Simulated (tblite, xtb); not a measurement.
C2H10Al2O2, singlet, at a GFN2-xTB geometry (such geometries of metal compounds can be far from the true shape). Base run: xtb 6.7.1 with GFN1-xTB.

The xtb input:
```
$ xtb mol.xyz --gfn 1 --json

# file mol.xyz
16

Al     1.35190151    -0.25392784    -0.03063847
Al    -1.35190151     0.25392784     0.03063847
O      0.22572182     1.19536812     0.05275813
C      0.48928968     2.57965935     0.20967542
H      1.43332411     2.71371721     0.74141478
H      0.55802806     3.06333856    -0.76596406
H     -0.31761012     3.04259541     0.78109662
H      2.08651786    -0.40790565     1.31800846
H      2.03257327    -0.36578378    -1.41136041
O     -0.22572182    -1.19536812    -0.05275813
C     -0.48928968    -2.57965935    -0.20967542
H     -1.43332411    -2.71371721    -0.74141478
H      0.31761012    -3.04259541    -0.78109662
H     -0.55802806    -3.06333856     0.76596406
H     -2.03257327     0.36578378     1.41136041
H     -2.08651786     0.40790565    -1.31800846
```

Programs used: tblite, xtb; a row that names a program was run with it.

Variants of this job, named by their change:

| change | ΔE vs base (mEh) | HOMO-LUMO gap (eV) | G_solv (kcal/mol) | SCF cycles |
|---|---|---|---|---|
| base | 0.000 | 7.07 | - | 9 |
| program = tblite; method = gfn1; option = (--etemp, 2000) | 0.000 | - | - | - |
| file = coord | 0.000 | 7.07 | - | 9 |
| acc = 1000 | 0.001 | 7.07 | - | 6 |
| alpb = acetone | -10.828 | 7.33 | -6.99 | 9 |
| alpb = thf | -10.736 | 7.21 | -6.85 | 9 |
| alpb = cs2 | -10.552 | 7.12 | -6.70 | 9 |
| acc = 30 | 0.000 | 7.07 | - | 8 |
| program = tblite; method = gfn1; option = --spin-polarized | 0.000 | - | - | - |
| gbsa = thf | -12.470 | 7.21 | -7.96 | 9 |
| program = tblite; method = gfn1; option = (--guess, eeq) | 0.000 | - | - | - |
| etemp = 3000 | 0.000 | 7.07 | - | 9 |

ALPB and GBSA are two models with their own fitted parameters for each solvent, which aren't always the measured dielectric constant.
